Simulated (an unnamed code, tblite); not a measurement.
Two members of one family (Same ligands, another metal), computed with the unnamed code in the gas phase. HOMO and LUMO are taken over both spins. Singlets are spin-restricted. Levels of anions in sets without diffuse functions are rough. Names give formal oxidation states. The structures are stationary points that may keep the symmetry of their start. Remarks come from the PBE and PBE0 runs and from stability tests at other levels; not every state was tested.

First: trans-[Cr(NCS)2(acac)2]- (quartet, charge -1, PBE-D4/def2-SVP geometry).

```csv
atom,x (Å),y (Å),z (Å)
Cr1,-0.003,-0.002,0.002
N2,-1.075,-1.331,0.973
C3,-1.712,-2.146,1.572
S4,-2.580,-3.252,2.385
N5,1.070,1.327,-0.970
C6,1.719,2.133,-1.569
S7,2.601,3.228,-2.380
O8,-1.018,1.451,0.870
C9,-2.086,1.996,0.435
C10,-2.648,3.089,1.323
C11,-2.752,1.660,-0.766
C12,-2.312,0.656,-1.658
C13,-3.101,0.379,-2.922
O14,-1.276,-0.072,-1.504
H15,-3.563,3.550,0.908
H16,-2.870,2.666,2.324
H17,-1.875,3.871,1.470
H18,-3.666,2.213,-1.021
H19,-3.999,1.019,-3.017
H20,-3.406,-0.688,-2.934
H21,-2.444,0.535,-3.801
O22,1.012,-1.454,-0.866
C23,2.082,-1.997,-0.434
C24,2.640,-3.094,-1.319
C25,2.751,-1.656,0.764
C26,2.311,-0.652,1.657
C27,3.107,-0.367,2.914
O28,1.272,0.070,1.507
H29,3.569,-3.539,-0.916
H30,1.874,-3.886,-1.442
H31,2.839,-2.680,-2.328
H32,3.667,-2.206,1.017
H33,3.991,-1.023,3.021
H34,2.447,-0.490,3.798
H35,3.435,0.693,2.904
```

| level | HOMO (eV) | LUMO (eV) | gap (eV) |
| --- | --- | --- | --- |
| PBE-D4/def2-SVP | -1.18 | 0.15 | 1.34 |
| PBE-D4/def2-TZVP | -1.37 | -0.05 | 1.33 |
| r2SCAN-D4/def2-TZVP | -1.84 | 0.19 | 2.04 |
| PBE0-D4/def2-SVP | -2.67 | 1.06 | 3.73 |
| PBE0-D4/def2-TZVP | -2.90 | 0.92 | 3.82 |

Metal–donor distances: 2 × N 1.96 Å, 4 × O 1.97 Å. Remarks: spin-contaminated (⟨S²⟩ up to 1.75) (doublet).

Second: trans-[Co(NCS)2(acac)2]- (singlet, charge -1, PBE-D4/def2-SVP geometry).

```xyz
35

Co   -0.001   -0.003    0.000
N    -0.947   -1.574    0.416
C    -1.590   -2.535    0.702
S    -2.459   -3.857    1.087
N     0.946    1.566   -0.416
C     1.577    2.539   -0.690
S     2.432    3.875   -1.060
O    -0.328   -0.299   -1.857
C     0.445   -0.975   -2.612
C    -0.034   -1.079   -4.047
C     1.648   -1.603   -2.228
C     2.168   -1.560   -0.916
C     3.475   -2.260   -0.601
O     1.643   -0.970    0.083
H     0.664   -1.654   -4.685
H    -1.032   -1.564   -4.064
H    -0.161   -0.060   -4.464
H     2.214   -2.154   -2.992
H     3.904   -2.772   -1.483
H     3.307   -2.998    0.209
H     4.203   -1.516   -0.216
O     0.325    0.292    1.856
C    -0.443    0.971    2.611
C     0.031    1.068    4.047
C    -1.646    1.603    2.225
C    -2.165    1.558    0.914
C    -3.465    2.272    0.595
O    -1.643    0.963   -0.084
H    -0.655    1.663    4.679
H     0.127    0.047    4.469
H     1.041    1.524    4.066
H    -2.208    2.157    2.988
H    -3.907    2.760    1.483
H    -4.187    1.542    0.175
H    -3.279    3.033   -0.191
```

Task: Estimate how these quantities change from the first to the second (second minus first).

Result: 
```json
{"level": "PBE-D4/def2-SVP", "Δ HOMO (eV)": "-0.01", "Δ LUMO (eV)": "-0.11", "Δ gap (eV)": "-0.10"}
{"level": "PBE-D4/def2-TZVP", "Δ HOMO (eV)": "-0.15", "Δ LUMO (eV)": "-0.10", "Δ gap (eV)": "0.05"}
{"level": "r2SCAN-D4/def2-TZVP", "Δ HOMO (eV)": "0.00", "Δ LUMO (eV)": "-0.15", "Δ gap (eV)": "-0.16"}
{"level": "PBE0-D4/def2-SVP", "Δ HOMO (eV)": "0.11", "Δ LUMO (eV)": "0.15", "Δ gap (eV)": "0.05"}
{"level": "PBE0-D4/def2-TZVP", "Δ HOMO (eV)": "0.06", "Δ LUMO (eV)": "0.21", "Δ gap (eV)": "0.16"}
```

Metal–donor distances: 2 × N 1.88 Å, 4 × O 1.91 Å. The relaxed triplet lies at 0.64 eV (HSE06-D4/def2-TZVP) to 0.87 eV (ωB97X-V/def2-TZVP) from the singlet. The relaxed quintet lies at 0.43 eV (RPA@PBE/def2-SVP) to 1.01 eV (PBE-D4/def2-TZVP) from the singlet. Remarks: restricted SCF unstable in HF.

Run times (inputs of 35 atoms), on AMD EPYC 7R13, for example: PBE-D4/def2-SVP single point in the unnamed code (2 runs), 3.7 to 4.3 s each on one NVIDIA H100 GPU, with 2 to 4 threads; PBE0-D4/def2-SVP single point in the unnamed code (2 runs), 4.3 to 4.5 s each on one NVIDIA H100 GPU, with 2 to 4 threads; PBE-D4/def2-TZVP single point in the unnamed code (6 runs), 4.4 to 21 s each on one NVIDIA H100 GPU, with 2 to 4 threads; PBE0-D4/def2-TZVP single point in the unnamed code (5 runs), 8.5 to 32 s each on one NVIDIA H100 GPU, with 2 to 4 threads; PBE-D4/def2-SVP relaxation in the unnamed code (2 runs), 19 to 24 s each on one NVIDIA H100 GPU, with 2 to 4 threads; wB97X-V/def2-TZVP single point in the unnamed code (4 runs), 11 to 48 s each on one NVIDIA H100 GPU, with 2 threads. This isn't a like-for-like benchmark. The hosts and some GPUs were shared with other jobs. The unnamed code was a development build.
